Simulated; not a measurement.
Results of a calculation; reference values are marked as such.
The mean radii <r> (bohr) of the occupied orbitals of an atom or ion are listed with their occupations. Level of theory: scalar-relativistic Kohn-Sham, r2SCAN, spin-polarised, spherical densities, finite nucleus; meta-GGA in the generalised Kohn-Sham scheme; Fermi nuclear charge, rms radius of each element as measured or else 0.836 A^(1/3) + 0.57 fm (a radial shooting solver on a logarithmic mesh with Libxc functionals).

| orbital | occ. | <r> |
|---|---|---|
| 1s up | 1 | 0.01161 |
| 1s down | 1 | 0.01161 |
| 2s up | 1 | 0.04860 |
| 2s down | 1 | 0.04860 |
| 2p up | 3 | 0.04679 |
| 2p down | 3 | 0.04679 |
| 3s up | 1 | 0.1240 |
| 3s down | 1 | 0.1240 |
| 3p up | 3 | 0.1297 |
| 3p down | 3 | 0.1297 |
| 3d up | 5 | 0.1181 |
| 3d down | 5 | 0.1181 |
| 4s up | 1 | 0.2456 |
| 4s down | 1 | 0.2453 |
| 4p up | 2 | 0.2598 |

Name the element and its charge. Open shells, if any, are filled with parallel spins first.

Answer. Z = 102, nobelium, charge +70: No70+ in [Ar] 3d10 4s2 4p2. The 1s radius gives Z: for a bare nucleus <r> = (2 gamma + 1)/(2Z) with gamma = sqrt(1 - (Z/c)^2), 0.01145 bohr for Z = 102, and screening makes it slightly larger (0.01161 here). The occupations add up to 32, and the charge is Z minus that.

The calculation behind this took 0.16 s (wall time) on one thread (processor not recorded).
